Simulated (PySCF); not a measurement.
Dipole moment (D) of eight silicon and germanium compounds: PBE beside PBE0, computed with PySCF for isolated molecules in the bases named; differences from unrounded values. The eight are the first of their class met in an unordered collection, after screening for sound electronic states; none was chosen by its value, except that the dipole had to exceed 0.05 D. Each molecule has one DFT geometry for both levels.

```
molecule                                        basis  PBE0   PBE  difference
------------------------------------------  ---------  ----  ----  ----------
C2H4ClNSi, SMILES Cl[Si@H]1C=NC1            def2-TZVP  0.86  0.75       -0.11
CH₄ClGeNSi, SMILES Cl[Si@@H]1[GeH2][CH]=N1  def2-TZVP  2.40  2.15       -0.26
C3H6GeO, SMILES C#CC[O][GeH3]               def2-TZVP  1.52  1.38       -0.14
CH5F2NSi2, SMILES F[SiH2]/N=C/[SiH2]F       def2-TZVP  1.00  0.93       -0.07
CH10O2Si3, SMILES C[Si@H](O)O[SiH2][SiH3]   def2-TZVP  1.62  1.64        0.02
C₃H₇ClSi, SMILES Cl[SiH2]C1CC1              def2-TZVP  2.16  2.10       -0.06
C₃H₇ClSi, SMILES C(/C=C\Cl)[SiH3]           def2-TZVP  1.56  1.46       -0.10
BH6NO2Si, SMILES N[SiH2]B(O)O               def2-TZVP  1.82  1.81       -0.01
```

PBE lies below PBE0 in 7 and above it in 1 of the eight; the mean signed difference is -0.09 and the largest -0.26 D.
